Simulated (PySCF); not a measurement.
Structure from NMR data

Molecular formula: C₄H₁₀O₄Si₂. Simulated spectra:

$^{1}$H NMR (400 MHz, computed): δ 6.70 (m, 1H), 4.95 (m, 1H), 4.59 (m, 1H), 3.51 (s, 3H), 2.74 (br s, 1H), 2.10 (s, 3H).

$^{13}$C{$^{1}$H} NMR (computed): δ 177.8 (C), 149.9 (CH), 101.5 (CH2), 23.9 (CH3).

Theory: shieldings: GIAO PBE0/pcSseg-1, geometry from GFN2-xTB, in PySCF 2.14 (rapidly exchanging positions averaged, no solvent, one computed conformer, non-relativistic).

δ = σ(ref) − σ, references computed at the same level: $^{1}$H, $^{13}$C against TMS.

Problem. Propose a structure and justify it.

Solution. 
- Rings plus π bonds: 2 (no ring in the answer).
- 4 carbon signals for 4 carbons: no two carbons are equivalent.
- Carbon types of the structure: 1 × C, 1 × CH, 1 × CH2, 1 × CH3, leaving 4 H on heteroatoms.
- δC 177.8: carbonyl carbon.
- δC 149.9: alkene carbon bearing oxygen; an sp2 carbon further deshielded by the attached heteroatom.
- δC 101.5: β carbon of an enol-ether or enamine type C=C; the O or N lone pair pushes π density onto this β carbon and shields it.
- δC 23.9: methyl carbon α to a carbonyl; the adjacent C=O deshields it moderately.
- δH 6.70: hydrogen on an alkene carbon bearing oxygen; attached to an sp2 carbon and in the plane of the double bond.
- δH 2.74: hydrogen on an oxygen bonded to Si; exchangeable, gas-phase position.
- δH 2.10: hydrogen on a methyl carbon α to a carbonyl; α to C=O.

The compound is `InChI=1S/C4H10O4Si2/c1-3-7-10(6,9)8-4(2)5/h3,6H,1H2,2,9H3/t10-/m1/s1`.

The shifts were computed for this structure.

Exchangeable OH/NH protons stand at their gas-phase positions; hydrogen bonding in a real sample shifts them, mostly to higher δ. Shifts are as computed. Against solution values, carbons near 30 ppm lie about +3 ppm off and those near 130 ppm about +5 ppm. Of 1211 compounds with measured shifts, 218 miss one by over three times the rms of a fit or turn the order of signals round; such compounds aren't used in these exercises. Multiplicities follow the n + 1 count of equivalent neighbours, as no J values were calculated; m marks all less simple cases, F and P coupling included.

Cost: the PBE0/pcSseg-1 NMR shielding run behind this (20 atoms in its input) took 78 s on one thread of Arm Neoverse V1, with a peak memory of 1.1 GiB. The host was shared with other jobs, which can slow a run.
